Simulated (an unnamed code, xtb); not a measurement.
# C6H5NOS: 5 structures ranked

5 gas-phase structures of C6H5NOS, from a drawn sample of its isomers (lower ones may exist). Each was relaxed with GFN2-xTB; where two conformers were screened, the lower at r2SCAN-D4/def2-SVP is listed:

A. `N#Cc1sccc1CO`, a singlet
B. `Nc1cc2sccc2o1`, a singlet
C. `O=Cc1cnccc1S`, a singlet
D. `CC1=COC(=S)[C@@H]1C#N`, a singlet
E. `COc1cc(C#N)cs1`, a singlet

Problem. Which do you expect lowest at r2SCAN-D4/def2-SVP, and how would the others follow?

Solution. Calculated order at r2SCAN-D4/def2-SVP: C (0.000), B (0.478), A (0.875), E (1.179), D (1.466) eV.

Energies above the lowest of each column, in eV; the last columns are at PBE0-D3(BJ)/def2-SVP geometries and were run for some of them only (a dash: not run or not comparable):

```json
{"structure": "C", "GFN2-xTB": "0.372", "HF/STO-3G": "0.643", "r2SCAN-D4/def2-SVP": "0.000", "PBE0-D3(BJ)/def2-SVP": "0.000", "CCSD(T)/def2-SVP + ΔMP2/def2-TZVPP": "0.000"}
{"structure": "B", "GFN2-xTB": "0.000", "HF/STO-3G": "0.000", "r2SCAN-D4/def2-SVP": "0.478", "PBE0-D3(BJ)/def2-SVP": "0.391", "CCSD(T)/def2-SVP + ΔMP2/def2-TZVPP": "0.424"}
{"structure": "A", "GFN2-xTB": "1.277", "HF/STO-3G": "0.378", "r2SCAN-D4/def2-SVP": "0.875", "PBE0-D3(BJ)/def2-SVP": "0.842", "CCSD(T)/def2-SVP + ΔMP2/def2-TZVPP": "0.263"}
{"structure": "E", "GFN2-xTB": "1.169", "HF/STO-3G": "0.070", "r2SCAN-D4/def2-SVP": "1.179", "PBE0-D3(BJ)/def2-SVP": "–", "CCSD(T)/def2-SVP + ΔMP2/def2-TZVPP": "–"}
{"structure": "D", "GFN2-xTB": "1.204", "HF/STO-3G": "0.684", "r2SCAN-D4/def2-SVP": "1.466", "PBE0-D3(BJ)/def2-SVP": "–", "CCSD(T)/def2-SVP + ΔMP2/def2-TZVPP": "–"}
```

CCSD(T)/def2-SVP + ΔMP2/def2-TZVPP puts C lowest of those it was run on; GFN2-xTB picks B, HF/STO-3G picks B. CCSD(T)/def2-SVP + ΔMP2/def2-TZVPP orders those it was run on as C (0.000), A (0.263), B (0.424) eV. Some further structures that were screened fall inside this span and aren't listed. Flexible structures stand in one conformer each, not always the lowest. Frequencies (GFN2-xTB) were run for A, B, C alone. The ΔMP2 step shifts differences by up to 0.271 eV, which makes them less sure. ΔMP2 is the change of the MP2 energy from the smaller to the larger basis.

Over these structures GFN2-xTB departs from r2SCAN-D4/def2-SVP by 0.306 eV on average once a common shift is removed. The r2SCAN-D4/def2-SVP energy: about 1.9 s on a shared host (unnamed code).

Hardware for the timed runs behind this: 4 threads of Arm Neoverse V2. The machines were shared, and the unnamed code was a development build.
